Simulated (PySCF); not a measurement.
Geometries of 3 isomers of C3H7BrOSi, from PySCF, PBE0-D3(BJ)/def2-SVP geometry optimisation, gas phase. One conformer each, no zero-point energy, no frequencies.

Question: Which isomer lies lowest at this level?
A.
```xyz
13
angstrom
C      2.143    0.142   -0.688
C      0.851    0.463   -0.653
Br     0.379    2.311   -0.468
C     -0.315   -0.460   -0.690
Si    -1.245   -0.599    0.962
O     -2.098    0.783    1.311
H      2.430   -0.907   -0.801
H      2.934    0.889   -0.611
H     -1.036   -0.151   -1.466
H      0.041   -1.472   -0.949
H     -2.245   -1.696    0.855
H     -0.231   -0.931    2.011
H     -1.609    1.604    1.180
```
B.
```xyz
13
angstrom
Br     2.944   -0.630    2.502
Si     1.951    0.327    0.776
O      0.321    0.091    0.983
C     -0.617    0.453    0.020
C     -1.848   -0.378   -0.069
C     -0.821   -0.435   -1.171
H      2.437   -0.324   -0.471
H      2.290    1.777    0.786
H     -0.718    1.537   -0.121
H     -2.802    0.120   -0.257
H     -1.895   -1.230    0.613
H     -0.200   -1.333   -1.226
H     -1.050    0.023   -2.137
```
C.
```xyz
13
angstrom
Br     3.397    1.902    0.931
Si     1.520    0.752    1.284
C     -0.003    1.838    1.070
C     -0.854    0.962    0.136
C      0.103    0.179   -0.766
O      1.177   -0.298    0.031
H      1.728    0.002    2.546
H     -0.519    2.106    2.003
H      0.304    2.776    0.580
H     -1.572    1.550   -0.458
H     -1.439    0.245    0.735
H      0.495    0.825   -1.575
H     -0.391   -0.684   -1.239
```

Answer: C. That is `Br[Si@H]1CCCO1`, 32.5 kcal/mol below the next.

```json
{"SMILES": "Br[Si@H]1CCCO1", "atoms numbered as above": "[Br:1][Si@H:2]1[CH2:3][CH2:4][CH2:5][O:6]1", "E (Eh)": "-3056.31832", "relative (kcal/mol)": "0.0", "relative (kJ/mol)": "0.0", "dipole (D)": "2.75"}
{"SMILES": "Br[SiH2]OC1CC1", "atoms numbered as above": "[Br:1][SiH2:2][O:3][CH:4]1[CH2:5][CH2:6]1", "E (Eh)": "-3056.26646", "relative (kcal/mol)": "32.5", "relative (kJ/mol)": "136.1", "dipole (D)": "2.37"}
{"SMILES": "C=C(Br)C[SiH2]O", "atoms numbered as above": "[CH2:1]=[C:2]([Br:3])[CH2:4][SiH2:5][OH:6]", "E (Eh)": "-3056.24575", "relative (kcal/mol)": "45.5", "relative (kJ/mol)": "190.5", "dipole (D)": "1.93"}
```

As drawn, the highest has an O–H bond and a C=C bond outside aromatic rings, which the lowest lacks.

Cost: 3 timed runs behind this (PBE0-D3(BJ)/def2-SVP geometry optimisation; inputs of 13 atoms) took 75 to 90 s of wall time each, on one thread of Arm Neoverse V1 or Arm Neoverse V2 (where recorded). Some hosts were shared with other jobs.
